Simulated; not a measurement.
The numbers below are computed, except where a source is named.
Charge is removed step by step from the 3s down level of Po, starting from [Ne] 3s(up 1, down 1) 3p6 3d10 4s2 4p6 4d10 4f14 5s2 5p6 5d10 6s2 6p4. Code: a radial shooting solver on a logarithmic mesh with Libxc functionals. Model: scalar-relativistic Kohn-Sham, PBE, spin-polarised, spherical densities, point nucleus; open shells are filled with parallel spins first (spin-orbit coupling, left out, can overturn this in heavy ions).

| removed (e) | E - E(0) (eV) | eigenvalue (eV) | E minus straight line (eV) |
|---|---|---|---|
| 0 | 0.000 | -4086.2 | 0.000 |
| 0.25 | 1022.1 | -4103.6 | -6.611 |
| 0.5 | 2048.7 | -4121.2 | -8.841 |
| 0.75 | 3079.6 | -4139.0 | -6.650 |
| 1 | 4115.0 | -4156.8 | 0.000 |

Removing the whole electron costs 4115.0 eV by Delta-SCF, against 4086.2 eV from minus the eigenvalue at the starting occupation. Slater's transition state (half an electron removed) gives 4121.2 eV. Integrating minus the eigenvalue over the occupation (Janak's theorem) gives 4121.3 eV. In this scalar-relativistic scheme the density is built from large components alone, so the theorem holds only approximately. The mean slope of the eigenvalue, de/dn, is 70.6 eV per electron.

Timing: 5 timed runs behind this took 0.31 to 0.34 s of wall time each (median 0.32 s), on one thread (processor not recorded).
